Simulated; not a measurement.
The numbers below are computed, except where a source is named.
Md+, configuration [Rn] 5f14 (not the ground configuration).

Code: a radial shooting solver on a logarithmic mesh with Libxc functionals. Model: scalar-relativistic Kohn-Sham, PBE, spin-polarised, spherical densities, finite nucleus; Fermi nuclear charge, rms radius 5.89 fm (estimated from 0.836 A^(1/3) + 0.57 fm).

Energy parts (eV):
| part | energy |
|---|---|
| total | -968948.17 |
| kinetic | 1190478.45 |
| electron-nucleus | -2500119.56 |
| Hartree | 355961.70 |
| exchange-correlation | -15268.76 |

Orbitals (lengths in bohr, moments of r in powers of bohr; r(max) is where P^2 peaks):
| orbital | occ. | eigenvalue (eV) | r(max) | <r^4> |
|---|---|---|---|---|
| 1s | 2 | -146210.6 | 0.006776 | 1.171e-07 |
| 2s | 2 | -28370.19 | 0.04154 | 0.00001525 |
| 2p | 6 | -22697.78 | 0.03660 | 0.00001547 |
| 3s | 2 | -7368.584 | 0.1184 | 0.0005362 |
| 3p | 6 | -5826.583 | 0.1237 | 0.0006937 |
| 3d | 10 | -4676.699 | 0.1016 | 0.0005439 |
| 4s | 2 | -1973.443 | 0.2626 | 0.01034 |
| 4p | 6 | -1471.739 | 0.2854 | 0.01517 |
| 4d | 10 | -1033.501 | 0.2879 | 0.01859 |
| 4f | 14 | -593.1401 | 0.2458 | 0.01866 |
| 5s | 2 | -454.1478 | 0.5332 | 0.1667 |
| 5p | 6 | -292.8649 | 0.5983 | 0.2862 |
| 5d | 10 | -142.3119 | 0.6662 | 0.5535 |
| 6s | 2 | -63.5808 | 1.122 | 4.330 |
| 6p | 6 | -28.0705 | 1.388 | 13.93 |
| 5f | 14 | -6.9776 | 0.8079 | 8.605 |

The highest occupied level is 5f at -6.978 eV. Summed over all electrons, <r^2> = 58.16 bohr^2, which gives a Langevin (diamagnetic) susceptibility term of -46.1 x 10^-6 cm^3/mol. The density falls to 0.001 e/bohr^3 at r = 3.75 bohr.

Run time: the calculation behind this took 0.36 s on one thread (processor not recorded).
